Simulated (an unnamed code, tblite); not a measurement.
Spin states of the cluster ScCl3, each relaxed with r2SCAN-D4/def2-SVP in the unnamed code. Electronic energies in the gas phase.

The xTB rows come from tblite. B3LYP takes the VWN-RPA correlation. Correlated methods freeze 20 core orbitals; core or outer-core shells of Sc are correlated, in sets that lack core-valence functions. The structure comes from a short search, and lower isomers may exist.

Singlet geometry (D3h within 0.1 Å):

| atom | x (Å) | y (Å) | z (Å) |
| --- | --- | --- | --- |
| Sc1 | -0.002 | -0.002 | -0.002 |
| Cl2 | 1.410 | -1.016 | -1.459 |
| Cl3 | -0.123 | -0.722 | 2.145 |
| Cl4 | -1.285 | 1.740 | -0.684 |

Triplet geometry (D3h within 0.1 Å):

```xyz
4

Sc   -0.0029    0.0000    0.0000
Cl   -0.9761   -0.6881   -2.0797
Cl    1.4195   -1.5025    1.2102
Cl   -0.4405    2.1905    0.8694
```

Only these spin states were relaxed.

```csv
level,triplet − singlet (kcal/mol),lowest of these
GFN1-xTB,69.7,singlet
HF/STO-3G,147.5,singlet
B3LYP-D4/def2-TZVP,92.7,singlet
PBE0-D4/def2-TZVP,98.0,singlet
BHLYP-D4/def2-TZVP,102.2,singlet
ωB97X-V/def2-TZVP,111.5,singlet
ωB97M-V/def2-TZVP,109.8,singlet
RPA@PBE/def2-TZVP,82.8,singlet
```

```tsv
state	donor atoms	mean metal–ligand distance (Å)	range (Å)	Mulliken spin on the metal (PBE0)
singlet	3	2.268	2.27–2.27	0
triplet	3	2.397	2.40–2.40	0.95
```

⟨S²⟩ at PBE0-D4/def2-TZVP: singlet 0.00 (pure 0.00), triplet 2.01 (pure 2.00).

The xTB methods have no spin-polarisation term.

Time and hardware: 18 timed runs behind this (inputs of 4 atoms), on 1 to 2 threads of Arm Neoverse V1. For example: wB97M-V/def2-TZVP single point in the unnamed code (2 runs), 15 s to 1.9 min each on 2 threads. The hosts were shared, and the unnamed code was a development build.
